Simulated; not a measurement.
Computed with an electronic-structure code on PBE0-D4/def2-TZVP structures; ΔE is electronic, products minus reactants. CCSD(T)/CBS is the MP2 limit (def2-TZVPP, def2-QZVPP) plus CCSD(T) − MP2 in def2-TZVPP, frozen cores. This one scheme is used for every species. Double bonds are as drawn, so ΔE can hold a change between cis and trans. DFT in def2-TZVPP. HSE06 is defined as in plane-wave codes. One conformer a species, not always the lowest.

Consider the substitution at a C–Al bond: `[OH][AlH]/[CH]=C/F` + NH₃ → `N/C=C\F` + `[OH][AlH2]`.

`[OH][AlH]/[CH]=C/F`:

Z-matrix (Å, degrees):
```
Al
C 1 1.922
O 1 1.699 2 114.3
H 1 1.582 2 124.8 3 180.0
C 2 1.325 1 118.8 3 -0.2
H 2 1.088 1 124.6 3 179.9
H 3 0.955 1 123.8 2 180.0
F 5 1.339 2 123.2 1 -180.0
H 5 1.086 2 125.9 1 0.0
```

NH₃:

Cartesian coordinates in Å:
```
N 0.265 -0.064 0.070
H 0.140 -0.032 -0.934
H -0.394 -0.743 0.431
H -0.011 0.840 0.433
```

`N/C=C\F`:

```xyz
8

N    -0.906   -0.015   -0.879
C     0.369    0.015   -0.342
C     0.675   -0.191    0.932
F    -0.300   -0.380    1.849
H    -1.646    0.054   -0.198
H    -1.051    0.603   -1.661
H     1.185    0.156   -1.040
H     1.674   -0.242    1.339
```

`[OH][AlH2]`:

```xyz
5

O     0.710   -0.632    0.760
Al   -0.440    0.133   -0.224
H     1.639   -0.410    0.753
H     0.016    1.280   -1.218
H    -1.926   -0.372   -0.070
```

| level | ΔE (kcal/mol) | difference from CCSD(T)/CBS |
| --- | --- | --- |
| r2SCAN-D4 | 18.6 | -1.2 |
| PBE0-D4 | 17.5 | -2.3 |
| HSE06-D4 | 17.5 | -2.3 |
| PBE | 16.7 | -3.1 |
| revPBE | 17.2 | -2.6 |
| r2SCANh | 18.5 | -1.3 |
| LC-ωPBE | 17.0 | -2.8 |
| SCS-MP2/def2-TZVPP | 19.7 | -0.1 |
| HF/def2-QZVPP | 17.3 | -2.5 |
| HF/CBS(def2) | 17.3 | -2.5 |
| CCSD(T)/CBS | 19.8 | 0 |

Largest T1 diagnostic among the species: 0.013.

At CCSD(T), def2-SVP lies −4.4 kcal/mol from the extrapolated value and def2-TZVPP −0.0 kcal/mol. Leaving LDA and LC-ωPBE aside and taking each functional with its dispersion term where it has one, the values, not all of them listed here, spread over 1.9 kcal/mol, from revPBE-D4 to PBE-QIDH. LDA lies −2.4 kcal/mol from PBE without D4.

CCSD(T)/CBS has its own doubt, a few kJ/mol and more with outer-core shells, so smaller differences from it don't rank the levels.

Wall times of runs on species here (4 to 9 atoms): revPBE-D4/def2-TZVPP single point (4 runs), 0.5 to 2.4 s each; LC-wPBE/def2-TZVPP single point (4 runs), 0.75 to 2.9 s each; PBE-D4/def2-TZVPP single point (4 runs), 0.7 to 3 s each; PBE0-D4/def2-TZVP relaxation (4 runs), 2.4 to 31 s each; CCSD(T)/def2-QZVPP single point (2 runs), 10 to 30 s each; PBE0-D4/def2-TZVP vibrational analysis (4 runs), 7.5 s to 2.4 min each. They ran on 2 threads of AMD EPYC 7R13 or Arm Neoverse V2 (where recorded). Some hosts were shared, so the times are rough. The program was a development build.
